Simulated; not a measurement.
**Nudged elastic band run: C2H6OSSi**

Input:

```yaml
crystal:
  periodic: [false, false, false]
  atoms:
    - { symbol: C, position_ang: [0.239538, 0.35794, 1.849604] }
    - { symbol: C, position_ang: [0.469279, 0.301411, 0.526717] }
    - { symbol: O, position_ang: [1.376413, 1.132449, -0.063678] }
    - { symbol: Si, position_ang: [-0.361673, -0.981769, -0.5813] }
    - { symbol: S, position_ang: [-0.620443, -0.04815, -2.53053] }
    - { symbol: H, position_ang: [-0.473086, -0.322017, 2.321211] }
    - { symbol: H, position_ang: [0.766649, 1.076212, 2.485742] }
    - { symbol: H, position_ang: [1.249515, 1.102598, -1.026515] }
    - { symbol: H, position_ang: [-1.638845, -1.45275, 0.018735] }
    - { symbol: H, position_ang: [0.527734, -2.137146, -0.884614] }
    - { symbol: H, position_ang: [-1.469879, 0.914021, -2.094872] }
basis:
  gaussian: { orbitals: def2-SVP }
hamiltonian:
  xc: b3lyp
neb:
  order_check: false
  images: 9
  f_tol: 0.05
  max_iterations: 48
  final_atoms:
    - { symbol: C, position_ang: [0.27964032, 0.73227979, 2.55684168] }
    - { symbol: C, position_ang: [0.17746771, 0.51216657, 1.24224248] }
    - { symbol: O, position_ang: [1.03127445, 1.02970773, 0.32820488] }
    - { symbol: Si, position_ang: [-0.91672978, -2.22100584, -2.69644476] }
    - { symbol: S, position_ang: [-0.30443289, -0.15139115, -2.62387764] }
    - { symbol: H, position_ang: [-0.44296359, 0.28513394, 3.24029605] }
    - { symbol: H, position_ang: [1.07893916, 1.35545691, 2.9653229] }
    - { symbol: H, position_ang: [0.77094917, 0.73527631, -0.5574183] }
    - { symbol: H, position_ang: [-0.62770975, -0.11593421, 0.83579194] }
    - { symbol: H, position_ang: [0.5511451, -2.64384994, -2.62813635] }
    - { symbol: H, position_ang: [-1.53237791, 0.4249589, -2.64232289] }
  initial_path:
    images:
      - { positions_ang: [[0.239538, 0.35794, 1.849604], [0.469279, 0.301411, 0.526717], [1.376413, 1.132449, -0.063678], [-0.361673, -0.981769, -0.5813], [-0.620443, -0.04815, -2.53053], [-0.473086, -0.322017, 2.321211], [0.766649, 1.076212, 2.485742], [1.249515, 1.102598, -1.026515], [-1.638845, -1.45275, 0.018735], [0.527734, -2.137146, -0.884614], [-1.469879, 0.914021, -2.094872]] }
      - { positions_ang: [[0.23916075, 0.30448463, 1.8444628], [0.43595986, 0.2809417, 0.5169809], [1.30320661, 1.15865155, -0.06332267], [-0.36905584, -0.99360009, -0.60029346], [-0.58628382, -0.06414791, -2.55078995], [-0.45124335, -0.38411187, 2.32091757], [0.7506357, 1.03915974, 2.47715515], [1.21658755, 1.12522045, -1.02686214], [-1.49861404, -1.23749834, 0.0937241], [0.48955226, -2.16850045, -0.84829538], [-1.46470367, 0.88219959, -2.14317692]] }
      - { positions_ang: [[0.23878351, 0.25102925, 1.8393216], [0.40264071, 0.2604724, 0.50724479], [1.23000022, 1.1848541, -0.06296733], [-0.37643868, -1.00543119, -0.61928693], [-0.55212463, -0.08014582, -2.57104989], [-0.42940071, -0.44620673, 2.32062415], [0.7346224, 1.00210748, 2.4685683], [1.18366009, 1.14784289, -1.02720929], [-1.35838308, -1.02224667, 0.1687132], [0.45137051, -2.19985489, -0.81197677], [-1.45952834, 0.85037818, -2.19148183]] }
      - { positions_ang: [[0.23840626, 0.19757388, 1.83418039], [0.36932157, 0.2400031, 0.49750869], [1.15679383, 1.21105665, -0.062612], [-0.38382152, -1.01726228, -0.63828039], [-0.51796545, -0.09614373, -2.59130984], [-0.40755806, -0.5083016, 2.32033072], [0.71860909, 0.96505521, 2.45998146], [1.15073264, 1.17046534, -1.02755643], [-1.21815212, -0.80699501, 0.2437023], [0.41318877, -2.23120934, -0.77565815], [-1.45435302, 0.81855678, -2.23978675]] }
      - { positions_ang: [[0.23802902, 0.14411851, 1.82903919], [0.33600242, 0.21953379, 0.48777259], [1.08358744, 1.23725921, -0.06225667], [-0.39120435, -1.02909338, -0.65727385], [-0.48380627, -0.11214164, -2.61156978], [-0.38571542, -0.57039647, 2.3200373], [0.70259579, 0.92800295, 2.45139461], [1.11780519, 1.19308779, -1.02790357], [-1.07792116, -0.59174334, 0.31869139], [0.37500703, -2.26256379, -0.73933953], [-1.44917769, 0.78673537, -2.28809167]] }
      - { positions_ang: [[0.23765177, 0.09066314, 1.82389799], [0.30268328, 0.19906449, 0.47803648], [1.01038105, 1.26346176, -0.06190133], [-0.39858719, -1.04092447, -0.67626732], [-0.44964708, -0.12813955, -2.63182973], [-0.36387277, -0.63249133, 2.31974387], [0.68658249, 0.89095069, 2.44280776], [1.08487773, 1.21571023, -1.02825072], [-0.9376902, -0.37649168, 0.39368049], [0.33682529, -2.29391823, -0.70302092], [-1.44400236, 0.75491396, -2.33639659]] }
      - { positions_ang: [[0.24604948, 0.21898647, 1.97048673], [0.27764016, 0.26168491, 0.63087768], [1.01455973, 1.21671095, 0.01611991], [-0.50221571, -1.27694075, -1.0803028], [-0.42060424, -0.13278987, -2.63023931], [-0.37969093, -0.44896628, 2.50385431], [0.76505382, 0.98385193, 2.54731079], [1.02209202, 1.11962345, -0.93408423], [-0.87569411, -0.32438018, 0.48210278], [0.37968925, -2.36390457, -1.088044], [-1.46167747, 0.68892295, -2.39758185]] }
      - { positions_ang: [[0.25444719, 0.3473098, 2.11707547], [0.25259705, 0.32430532, 0.78371888], [1.01873841, 1.16996015, 0.09414115], [-0.60584423, -1.51295702, -1.48433829], [-0.3915614, -0.13744019, -2.6286489], [-0.3955091, -0.26544122, 2.68796475], [0.84352516, 1.07675318, 2.65181382], [0.95930631, 1.02353666, -0.83991775], [-0.81369802, -0.27226869, 0.57052507], [0.42255321, -2.43389092, -1.47306709], [-1.47935258, 0.62293194, -2.45876711]] }
      - { positions_ang: [[0.2628449, 0.47563313, 2.26366421], [0.22755394, 0.38692574, 0.93656008], [1.02291709, 1.12320934, 0.1721624], [-0.70947274, -1.74897329, -1.88837378], [-0.36251857, -0.14209051, -2.62705848], [-0.41132726, -0.08191617, 2.87207518], [0.92199649, 1.16965442, 2.75631684], [0.89652059, 0.92744988, -0.74575127], [-0.75170193, -0.2201572, 0.65894736], [0.46541718, -2.50387726, -1.85809018], [-1.49702769, 0.55694092, -2.51995237]] }
      - { positions_ang: [[0.27124261, 0.60395646, 2.41025295], [0.20251082, 0.44954615, 1.08940128], [1.02709577, 1.07645854, 0.25018364], [-0.81310126, -1.98498957, -2.29240927], [-0.33347573, -0.14674083, -2.62546806], [-0.42714543, 0.10160888, 3.05618562], [1.00046783, 1.26255566, 2.86081987], [0.83373488, 0.83136309, -0.65158478], [-0.68970584, -0.1680457, 0.74736965], [0.50828114, -2.5738636, -2.24311327], [-1.5147028, 0.49094991, -2.58113763]] }
      - { positions_ang: [[0.27964032, 0.73227979, 2.55684168], [0.17746771, 0.51216657, 1.24224248], [1.03127445, 1.02970773, 0.32820488], [-0.91672978, -2.22100584, -2.69644476], [-0.30443289, -0.15139115, -2.62387764], [-0.44296359, 0.28513394, 3.24029605], [1.07893916, 1.35545691, 2.9653229], [0.77094917, 0.73527631, -0.5574183], [-0.62770975, -0.11593421, 0.83579194], [0.5511451, -2.64384994, -2.62813635], [-1.53237791, 0.4249589, -2.64232289]] }
```

Command:

```bash
$ dft run input.yaml --threads 2 --pin off --max-ram 3072MiB --backend cpu --events-out ev --progress --plain --runs-dir out
```

Output, in part (warnings, iteration lines, the closing report on the highest movable image, with atoms numbered from 0):

```
NEB end point (image 0): max|allowed force component| = 1.930e-2 eV/Å (the criterion of neb.relax_end_points is 1.000e-2)
NEB end point (image 10): max|allowed force component| = 1.739e-2 eV/Å (the criterion of neb.relax_end_points is 1.000e-2)
NEB iter   1: max|band force component| = 9.367e0 eV/Å  barrier→ = 4.5640 eV  barrier← = 3.2071 eV  Δτ_max = 0.2000 Å  (310 SCF iters)
NEB iter   2: max|band force component| = 4.250e0 eV/Å  barrier→ = 3.5515 eV  barrier← = 2.1946 eV  Δτ_max = 0.2000 Å  (283 SCF iters)
NEB iter   3: max|band force component| = 2.029e0 eV/Å  barrier→ = 3.0619 eV  barrier← = 1.7051 eV  Δτ_max = 0.1982 Å  (271 SCF iters)
NEB iter   4: max|band force component| = 1.608e0 eV/Å  barrier→ = 2.9111 eV  barrier← = 1.5543 eV  Δτ_max = 0.2000 Å  (275 SCF iters)
NEB iter   5: max|band force component| = 9.677e-1 eV/Å  barrier→ = 2.6649 eV  barrier← = 1.3081 eV  Δτ_max = 0.2000 Å  (275 SCF iters)
NEB iter   6: max|band force component| = 2.768e0 eV/Å  barrier→ = 2.8091 eV  barrier← = 1.4523 eV  Δτ_max = 0.1004 Å  (273 SCF iters)
NEB iter   7: max|band force component| = 6.755e-1 eV/Å  barrier→ = 2.7153 eV  barrier← = 1.3585 eV  Δτ_max = 0.1111 Å  (266 SCF iters)
NEB iter   8: max|band force component| = 4.234e-1 eV/Å  barrier→ = 2.6753 eV  barrier← = 1.3185 eV  CI = image 4  Δτ_max = 0.1193 Å  (259 SCF iters)
NEB iter   9: max|band force component| = 5.886e-1 eV/Å  barrier→ = 2.6793 eV  barrier← = 1.3225 eV  CI = image 4  Δτ_max = 0.0599 Å  (259 SCF iters)
NEB iter  10: max|band force component| = 4.925e-1 eV/Å  barrier→ = 2.6704 eV  barrier← = 1.3135 eV  CI = image 4  Δτ_max = 0.0607 Å  (256 SCF iters)
NEB iter  11: max|band force component| = 2.729e-1 eV/Å  barrier→ = 2.6633 eV  barrier← = 1.3065 eV  CI = image 4  Δτ_max = 0.0600 Å  (261 SCF iters)
NEB iter  12: max|band force component| = 1.839e-1 eV/Å  barrier→ = 2.6591 eV  barrier← = 1.3022 eV  CI = image 4  Δτ_max = 0.0601 Å  (265 SCF iters)
NEB iter  13: max|band force component| = 1.941e-1 eV/Å  barrier→ = 2.6578 eV  barrier← = 1.3010 eV  CI = image 4  Δτ_max = 0.0300 Å  (257 SCF iters)
NEB iter  14: max|band force component| = 1.323e-1 eV/Å  barrier→ = 2.6572 eV  barrier← = 1.3004 eV  CI = image 4  Δτ_max = 0.0299 Å  (260 SCF iters)
NEB iter  15: max|band force component| = 7.958e-2 eV/Å  barrier→ = 2.6570 eV  barrier← = 1.3002 eV  CI = image 4  Δτ_max = 0.0299 Å  (234 SCF iters)
NEB iter  16: max|band force component| = 7.182e-2 eV/Å  barrier→ = 2.6569 eV  barrier← = 1.3001 eV  CI = image 4  Δτ_max = 0.0299 Å  (225 SCF iters)
NEB iter  17: max|band force component| = 6.216e-2 eV/Å  barrier→ = 2.6569 eV  barrier← = 1.3000 eV  CI = image 4  Δτ_max = 0.0299 Å  (215 SCF iters)
NEB iter  18: max|band force component| = 4.463e-2 eV/Å  barrier→ = 2.6568 eV  barrier← = 1.3000 eV  CI = image 4  Δτ_max = 0.0000 Å  (488 SCF iters)
Total energy: -22921.21517049 eV, -842.3391209579 hartree
Atom 0 at     0.479038     0.015810     1.882324 Å, force     0.001744    -0.000283     0.009110 eV/Å
Atom 1 at     0.262469     0.325193     0.589995 Å, force    -0.009971    -0.011743    -0.009349 eV/Å
Atom 2 at     0.660656     1.476910     0.033647 Å, force     0.004852     0.009851    -0.003356 eV/Å
Atom 3 at    -0.809632    -1.036515    -0.745834 Å, force     0.002604     0.001996     0.003184 eV/Å
Atom 4 at    -0.023969    -0.112588    -2.562153 Å, force    -0.000414    -0.000283    -0.001189 eV/Å
Atom 5 at     0.034920    -0.882389     2.316182 Å, force    -0.000520     0.000045     0.000041 eV/Å
Atom 6 at     1.115386     0.642833     2.513929 Å, force    -0.000537     0.000107    -0.000015 eV/Å
Atom 7 at     0.626303     1.384601    -0.942031 Å, force    -0.000038     0.000182     0.000503 eV/Å
Atom 8 at    -1.175599    -0.044053     0.384174 Å, force     0.002205     0.000362     0.001240 eV/Å
Atom 9 at     0.106490    -2.157101    -0.411613 Å, force     0.000197    -0.000742    -0.000678 eV/Å
Atom 10 at    -1.210860     0.330099    -3.038120 Å, force    -0.000121     0.000509     0.000510 eV/Å
Dipole moment:    -0.156798    -0.035820    -0.069091 e Å
```

The forces met the threshold. Neighbouring images differ by up to 2.1 eV, so the band resolves the path poorly. A vibrational analysis at the climbing image gives one clearly imaginary mode, 1062i cm⁻¹: a first-order saddle point. The orbitals stay closed-shell, which can raise the energy where a bond breaks towards radicals; this wasn't checked here.

Final band (atoms are numbered from 1 in the order of the input):

| image | path coordinate (Å) | energy (eV) | C2–Si4 (Å) | Si4–H9 (Å) | C2–H9 (Å) |
| --- | --- | --- | --- | --- | --- |
| 0 | 0.00 | 0.00 | 1.89 | 1.49 | 2.79 |
| 1 | 0.89 | 0.03 | 1.90 | 1.49 | 2.81 |
| 2 | 1.77 | 0.06 | 1.90 | 1.49 | 2.83 |
| 3 | 2.66 | 0.59 | 1.88 | 1.46 | 2.33 |
| 4 | 3.55 | 2.66 | 2.19 | 1.55 | 1.50 |
| 5 | 4.35 | 1.56 | 2.84 | 2.05 | 1.13 |
| 6 | 5.15 | 1.40 | 3.29 | 2.63 | 1.10 |
| 7 | 5.95 | 1.38 | 3.64 | 3.01 | 1.10 |
| 8 | 6.75 | 1.37 | 4.07 | 3.38 | 1.10 |
| 9 | 7.55 | 1.36 | 4.50 | 3.73 | 1.10 |
| 10 | 8.35 | 1.36 | 4.92 | 4.12 | 1.10 |

The run took 6.4 min on 2 threads of Arm Neoverse V2, with other jobs on the host, peak memory 0.24 GiB.
